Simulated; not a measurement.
Reactions of `C=C(C)BC`.

Calculated with an electronic-structure code (gas phase, PBE0-D4/def2-TZVP geometries, no zero-point term in ΔE). CCSD(T)/CBS is the MP2 limit (def2-TZVPP, def2-QZVPP) plus CCSD(T) − MP2 in def2-TZVPP, frozen cores. This one scheme is used for every species, atoms too. Functionals use def2-TZVPP. No spin–orbit coupling; open shells (•) take unrestricted orbitals. Spin–orbit coupling would lower the free atoms: a little for B, C. Bonds to Se are less sure, by a few kJ/mol each and by 10 to 20 or more in all where they break to atoms, as the def2 sets lack core-valence functions. Scalar relativity is left out up to krypton. Each species was taken in one conformer, which may not be the lowest.

```json
{"reaction": "`C=C(C)BC` + H–F → `C=C(F)BC` + CH₄", "HF/CBS(def2) (kJ/mol)": "14", "CCSD/CBS(def2) (kJ/mol)": "34", "r2SCAN-D4 (kJ/mol)": "14", "B2PLYP (kJ/mol)": "20", "CCSD(T)/CBS(def2) (kJ/mol)": "35"}
{"reaction": "`C=C(C)BC` → B• + 4 C• + 9 H•", "HF/CBS(def2) (kJ/mol)": "4324", "CCSD/CBS(def2) (kJ/mol)": "5536", "r2SCAN-D4 (kJ/mol)": "5643", "B2PLYP (kJ/mol)": "5579", "CCSD(T)/CBS(def2) (kJ/mol)": "5602"}
{"reaction": "`C=C(C)BC` + `[SiH3]S` → `CBS[SiH3]` + `C=CC`", "HF/CBS(def2) (kJ/mol)": "-66", "CCSD/CBS(def2) (kJ/mol)": "-70", "r2SCAN-D4 (kJ/mol)": "-74", "B2PLYP (kJ/mol)": "-71", "CCSD(T)/CBS(def2) (kJ/mol)": "-71"}
{"reaction": "`C=C(C)BC` + `CB(F)[SiH2][AlH2]` → `CB[SiH2][AlH2]` + `C=C(C)B(C)F`", "HF/CBS(def2) (kJ/mol)": "-3", "CCSD/CBS(def2) (kJ/mol)": "-5", "r2SCAN-D4 (kJ/mol)": "-7", "B2PLYP (kJ/mol)": "-4", "CCSD(T)/CBS(def2) (kJ/mol)": "-5"}
{"reaction": "`C=C(C)BC` + `N=C(O)O` → `COC(=N)O` + `BC(=C)C`", "HF/CBS(def2) (kJ/mol)": "78", "CCSD/CBS(def2) (kJ/mol)": "92", "r2SCAN-D4 (kJ/mol)": "95", "B2PLYP (kJ/mol)": "88", "CCSD(T)/CBS(def2) (kJ/mol)": "92"}
{"reaction": "`C=C(C)BC` + H₂O → `C=C(C)O` + `BC`", "HF/CBS(def2) (kJ/mol)": "54", "CCSD/CBS(def2) (kJ/mol)": "76", "r2SCAN-D4 (kJ/mol)": "62", "B2PLYP (kJ/mol)": "65", "CCSD(T)/CBS(def2) (kJ/mol)": "78"}
{"reaction": "`C=C(C)BC` + `C=N` → `C=NBC` + `C=CC`", "HF/CBS(def2) (kJ/mol)": "-84", "CCSD/CBS(def2) (kJ/mol)": "-86", "r2SCAN-D4 (kJ/mol)": "-101", "B2PLYP (kJ/mol)": "-97", "CCSD(T)/CBS(def2) (kJ/mol)": "-86"}
{"reaction": "`C=C(C)BC` + `CCC#CCC` → `CBC#CCC` + `C=C(C)CC`", "HF/CBS(def2) (kJ/mol)": "-30", "CCSD/CBS(def2) (kJ/mol)": "-31", "r2SCAN-D4 (kJ/mol)": "-38", "B2PLYP (kJ/mol)": "-33", "CCSD(T)/CBS(def2) (kJ/mol)": "-32"}
{"reaction": "`C=C(C)BC` + `OC(F)[SeH]` → `BC(=C)C` + `CC(O)(F)[SeH]`", "HF/CBS(def2) (kJ/mol)": "24", "CCSD/CBS(def2) (kJ/mol)": "25", "r2SCAN-D4 (kJ/mol)": "29", "B2PLYP (kJ/mol)": "28", "CCSD(T)/CBS(def2) (kJ/mol)": "24"}
{"reaction": "`C=C(C)BC` + `CBB(C)F` → `CBBC` + `C=C(C)B(C)F`", "HF/CBS(def2) (kJ/mol)": "-9", "CCSD/CBS(def2) (kJ/mol)": "-10", "r2SCAN-D4 (kJ/mol)": "-15", "B2PLYP (kJ/mol)": "-10", "CCSD(T)/CBS(def2) (kJ/mol)": "-10"}
```

Largest T1 diagnostic: 0.014, for `C=NBC`.

Wall times of runs on species here (2 to 16 atoms): PBE0-D4/def2-TZVPP single point (25 runs), 0.15 to 17 s each on 2 to 4 threads, plus one NVIDIA H100 GPU for one of the runs; CCSD(T)/def2-QZVPP single point (5 runs), 0.75 to 21 s each on 2 threads, plus one NVIDIA H100 GPU for one of the runs; MP2/def2-QZVPP single point (20 runs), 5.5 to 90 s each on 2 to 4 threads, plus one NVIDIA H100 GPU for one of the runs; CCSD(T)/def2-TZVPP single point (25 runs), 0.25 s to 20 min each on 2 to 4 threads, plus one NVIDIA H100 GPU for one of the runs. They ran on various AMD EPYC, Arm Neoverse and Intel Xeon processors (where recorded). Some hosts and some GPUs were shared with other jobs. The program was a development build.
